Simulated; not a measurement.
Computed with an electronic-structure code on PBE0-D4/def2-TZVP structures; ΔE is electronic, products minus reactants. CCSD(T)/CBS is the MP2 limit (def2-TZVPP, def2-QZVPP) plus CCSD(T) − MP2 in def2-TZVPP, frozen cores. This one scheme is used for every species. Functionals use def2-TZVPP. B3LYP here is the variant with VWN-RPA as its local correlation; programs differ in this. One conformer a species, not always the lowest.

Consider the substitution at a C–B bond: `NC(O)BF` + `SS` → `NC(O)SS` + `BF`.

```
             level  ΔE (kJ/mol)
          B3LYP-D4         10.3
            B2PLYP         13.3
               PBE         16.4
CCSD(T)/def2-TZVPP         11.2
```

Question: What does CCSD(T)/CBS give? (An estimate is asked.)

Answer: Computed: +9.0 kJ/mol. The listed levels differ from it by 1.3, 4.3, 7.4, 2.2 kJ/mol.

Largest T1 diagnostic among the species: 0.013.

The D4 term adds −9.3 kJ/mol with B3LYP and −5.0 kJ/mol with PBE0; it sums over pairs of atoms, weighted by their polarisabilities, and B3LYP, whose exchange is more repulsive, gets the larger term. In def2-TZVPP, CCSD(T) changes the Hartree–Fock value by −9.1 kJ/mol (the triples alone add −4.4 kJ/mol) and MP2 changes it by −17.1 kJ/mol.

CCSD(T)/CBS has its own doubt, a few kJ/mol and more with outer-core shells, so smaller differences from it don't rank the levels.

Wall times of runs on species here (4 to 10 atoms): PBE0-D4/def2-TZVPP single point (4 runs), 0.3 to 14 s each; CCSD(T)/def2-TZVPP single point (4 runs), 0.8 s to 3.7 min each. They ran on 2 to 4 threads of Arm Neoverse V2 (where recorded). Some hosts were shared with other jobs. The program was a development build.
